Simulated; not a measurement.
Task: These are the eigenvalues of the occupied orbitals of an atom or ion with whole-number occupations (hartree). All-electron calculation, Dirac Kohn-Sham, LDA (Slater exchange, VWN5 correlation), spin-unpolarised, spherical densities, finite nucleus; Fermi nuclear charge, rms radius of each element as measured or else 0.836 A^(1/3) + 0.57 fm. Program: a radial shooting solver on a logarithmic mesh with Libxc functionals.

1s1/2: -6856.686
2s1/2: -1386.538
2p1/2: -1351.625
2p3/2: -973.5649
3s1/2: -370.1665
3p1/2: -352.8071
3p3/2: -261.6401
3d3/2: -234.0038
3d5/2: -218.2248
4s1/2: -104.8365
4p1/2: -96.31619
4p3/2: -70.44706
4d3/2: -57.06300
4d5/2: -52.84104
4f5/2: -35.24924
4f7/2: -34.01200
5s1/2: -26.72125
5p1/2: -22.92042
5p3/2: -15.54380
5d3/2: -9.98124
5d5/2: -8.93185
6s1/2: -4.60159
6p1/2: -3.25680
5f5/2: -2.41401
5f7/2: -2.19949
6p3/2: -1.78022
7s1/2: -0.31856
6d3/2: -0.30999
6d5/2: -0.20897

Which element is it, and in what charge state? The configuration may be excited. Open shells, if any, fill j = l - 1/2 first.

Result: Z = 111, roentgenium, charge 0: Rg in [Rn] 5f14 6d10 7s1. The list shows which subshells hold electrons but not how many an open one holds; the 1s level, -6856.7 hartree, gives Z - s = 117.1 by -(Z - s)^2/2, which with screening and relativity narrows Z to a few neighbours, and the depths of the outer levels then fix element, charge and occupations together.

Time and hardware: the run behind this took 0.24 s on one thread (processor not recorded).
